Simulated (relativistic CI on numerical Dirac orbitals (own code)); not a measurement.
A reference radial Dirac CI calculation of Fm⁺ gave the lowest total energy -34775.59391 Ha in 40 SCF steps, from this input:

```
atom Fm  Z=100  charge=1  electrons=99
nucleus A=257  rms_radius_fm=5.8852
hamiltonian dirac-coulomb  breit=on  qed=on  c_scale=1
orbitals kli  potential=per-configuration
slater_scale 1
correlation none
mixing on
grid step=0.0125 r_max=161.8
scf mixing=0.4 start=green max_iterations=150 tolerance=2e-08 node_fill=0.05
configurations
  [Rn] 5f12 7s
  [Rn] 5f13
  [Rn] 5f12 7p
end
```

One setting was then changed (and the iteration limit cut to 94), and the output read:

```
error: configuration [Rn] 5f12 7s has 99 electrons, the ion has 98
end: refused
```

(1) Which setting was changed?
A. QED terms
B. charge
C. speed of light
D. start potential

## Answers

(1) B. The charge 2. This setting is bad on purpose; its numbers may not be properties of the ion.
